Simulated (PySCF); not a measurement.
Constitutional and geometric isomers with formula CH5NSi2. Isolated molecules, 0 K electronic values unless said otherwise. One relaxed conformer stands for each flexible species; it need not be the lowest. Strings in code marks are SMILES.

Computed with PBE-D3(BJ)/def2-TZVP // B3LYP-D3(BJ)/def2-TZVP (PySCF). All candidates: neutral, multiplicity 1. Delta-SCF ions had no search for a lower state. 

| Item | Result |
|---|---|
| LUMO | -2.58 eV |
| HOMO–LUMO gap | 2.74 eV |
| vertical ionisation energy (Delta-SCF) | 8.04 eV |

### Question
Say which member has these values.
A) `N=C=[SiH][SiH3]`
B) `C=[SiH]N=[SiH2]` (C–Si–N–Si torsion 32°)
C) `[SiH2]=CN=[SiH2]` (Si–C–N–Si torsion 180°)
D) `C1=[SiH][SiH2]N1`

### Answer
A, `N=C=[SiH][SiH3]`. The others give `[SiH2]=CN=[SiH2]` (Si–C–N–Si torsion 180°): -2.89 eV, 1.90 eV, 7.31 eV; `C=[SiH]N=[SiH2]` (C–Si–N–Si torsion 32°): -3.18 eV, 1.68 eV, 7.60 eV; `C1=[SiH][SiH2]N1`: -2.46 eV, 2.39 eV, 7.60 eV
